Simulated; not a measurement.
Calculated with an electronic-structure code (gas phase, PBE0-D4/def2-TZVP geometries, no zero-point term in ΔE). CCSD(T)/CBS is the MP2 limit (def2-TZVPP, def2-QZVPP) plus CCSD(T) − MP2 in def2-TZVPP, frozen cores. This one scheme is used for every species. DFT in def2-TZVPP. For Ge outer-core shells are correlated without core-valence functions, which leaves a few kJ/mol of doubt a bond. Scalar relativity is left out up to krypton. Each species was taken in one conformer, which may not be the lowest.

`[NH2][GeH]1[O][SiH2]1` + CH₄ → `[CH3][GeH]1[O][SiH2]1` + NH₃  (formal exchange of groups at a Ge–N bond)

```csv
level,ΔE (kJ/mol)
PBE0-D4,21.5
CAM-B3LYP-D4,27.9
ωB97M-V,24.1
B2PLYP,26.8
BLYP,27.2
PBE0,22.0
r2SCANh,25.2
MP2/def2-QZVPP,23.8
```

What does CCSD(T)/CBS give? (An estimate is asked.)

The calculation gave: +22.1 kJ/mol. The listed levels differ from it by -0.6, 5.8, 2.0, 4.7, 5.1, -0.1, 3.1, 1.7 kJ/mol.

Largest T1 diagnostic among the species: 0.014.

Leaving LDA and LC-ωPBE aside and taking each functional with its dispersion term where it has one, the values spread over 6.4 kJ/mol, from PBE0-D4 to CAM-B3LYP-D4. At CCSD(T), def2-SVP lies +7.3 kJ/mol from the extrapolated value and def2-TZVPP +0.5 kJ/mol. In def2-TZVPP, CCSD(T) changes the Hartree–Fock value by −8.6 kJ/mol (the triples alone add −0.2 kJ/mol) and MP2 changes it by −7.2 kJ/mol.

CCSD(T)/CBS has its own doubt, a few kJ/mol and more with outer-core shells, so smaller differences from it don't rank the levels.

Wall-clock times of runs on species here (4 to 10 atoms): CAM-B3LYP-D4/def2-TZVPP single point (4 runs), 0.35 to 3.1 s each; PBE0-D4/def2-TZVP vibrational analysis (4 runs), 1.7 s to 1.7 min each. They ran on 2 to 4 threads of AMD EPYC 7R13 or virtual AMD Turin (where recorded). Some hosts were shared, so the times are rough. The program was a development build.
